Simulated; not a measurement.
One change: `C#CC[SiH3]` becomes `C#CC[SiH2]C`.

PBE0-D4/def2-TZVP geometries, multiplicity 1. Each molecule was computed in one conformer, which needn't be the lowest.

| property | `C#CC[SiH3]` |
| --- | --- |
| LUMO energy (B3LYP/def2-TZVPP) / eV | 0.24 |
| HOMO–LUMO gap (PBE/def2-TZVPP) / eV | 5.98 |
| HOMO–LUMO gap (ωB97M-V/def2-TZVPP) / eV | 11.70 |
| LUMO energy (PBE/def2-TZVPP) / eV | -0.34 |
| size of the dipole moment (ωB97M-V/def2-TZVPP) / D | 0.68 |
| LUMO energy (PBE0/def2-TZVPP) / eV | 0.48 |

(1) What does the change do to each property? (Estimate.)

Answers

(1) The calculation gave: 
| property | `C#CC[SiH2]C` | shift |
| --- | --- | --- |
| LUMO energy (B3LYP/def2-TZVPP) / eV | 0.57 | 0.33 |
| HOMO–LUMO gap (PBE/def2-TZVPP) / eV | 6.14 | 0.16 |
| HOMO–LUMO gap (ωB97M-V/def2-TZVPP) / eV | 11.92 | 0.22 |
| LUMO energy (PBE/def2-TZVPP) / eV | -0.06 | 0.28 |
| size of the dipole moment (ωB97M-V/def2-TZVPP) / D | 0.73 | 0.05 |
| LUMO energy (PBE0/def2-TZVPP) / eV | 0.82 | 0.34 |

With PBE0 the HOMO rises by 0.12 eV and the LUMO rises by 0.34 eV, so the gap widens by about 0.22 eV. PBE moves the HOMO by 0.12 eV and ωB97M-V by 0.13 eV. Dipoles are sizes alone; their direction can turn.

B3LYP here is the variant with VWN-RPA as its local correlation; programs differ in this.

Positive LUMOs are unbound, so they and the gaps depend on the basis.

Wall times of runs on species here (10 to 13 atoms): PBE0-D4/def2-TZVPP single point (2 runs), 2.4 to 3.1 s each on 2 to 4 threads; B97M-V/def2-TZVPP single point, 6.5 s on 2 threads; PBE0-D4/def2-TZVP relaxation (2 runs), 17 to 25 s each on 2 to 4 threads; PBE0-D4/def2-TZVP vibrational analysis, 1.9 min on 2 threads. They ran on AMD EPYC 9R14 or Arm Neoverse V1. The hosts were shared, and the program was a development build.
